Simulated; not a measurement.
Values are calculated unless marked as measured or tabulated.
Species: the platinum ion Pt2+. Configuration: [Xe] 4f14 5d8 (the NIST ground configuration).

Level of theory: scalar-relativistic Kohn-Sham, PBEsol, spin-unpolarised, spherical densities, point nucleus (a radial shooting solver on a logarithmic mesh with Libxc functionals).

Energy parts (eV):
total: -500887.91
kinetic: 558733.14
electron-nucleus: -1243421.32
Hartree: 193281.07
exchange-correlation: -9480.80

Orbitals (lengths in bohr, moments of r in powers of bohr; r(max) is where P^2 peaks; r(90%) holds 90 % of the orbital's charge):
| orbital | occ. | eigenvalue (eV) | r(90%) | r(max) |
|---|---|---|---|---|
| 1s | 2 | -78432.44 | 0.0313 | 0.01062 |
| 2s | 2 | -13796.02 | 0.112 | 0.06123 |
| 2p | 6 | -11959.00 | 0.106 | 0.05059 |
| 3s | 2 | -3256.478 | 0.274 | 0.1726 |
| 3p | 6 | -2721.642 | 0.281 | 0.1718 |
| 3d | 10 | -2141.850 | 0.264 | 0.1398 |
| 4s | 2 | -715.9367 | 0.595 | 0.3899 |
| 4p | 6 | -540.5562 | 0.641 | 0.4101 |
| 4d | 10 | -327.7089 | 0.699 | 0.4182 |
| 5s | 2 | -122.8296 | 1.36 | 0.8684 |
| 4f | 14 | -91.1602 | 0.833 | 0.3848 |
| 5p | 6 | -76.8705 | 1.60 | 0.9768 |
| 5d | 8 | -25.9097 | 2.39 | 1.245 |
| 6s | 0 | -22.1299 | 3.58 | 2.186 |
| 6p | 0 | -14.2346 | 4.59 | 2.751 |

The highest occupied level is 5d at -25.910 eV. For comparison, the ionisation energy in NIST's Atomic Spectra Database is 29 eV (theoretical). In exact Kohn-Sham theory the highest level is minus the ionisation energy, but local and semilocal functionals leave it too shallow, through self-interaction and a potential that decays too fast; potentials with the right tail come closer. Summed over all electrons, <r^2> = 42.40 bohr^2, which gives a Langevin (diamagnetic) susceptibility term of -33.6 x 10^-6 cm^3/mol.

Beside tabulated values, note that spin-unpolarised runs miss the spin-polarisation part of the exchange energy of open shells.

Timing: the calculation behind this needed 0.19 s (wall time) on one thread (processor not recorded).
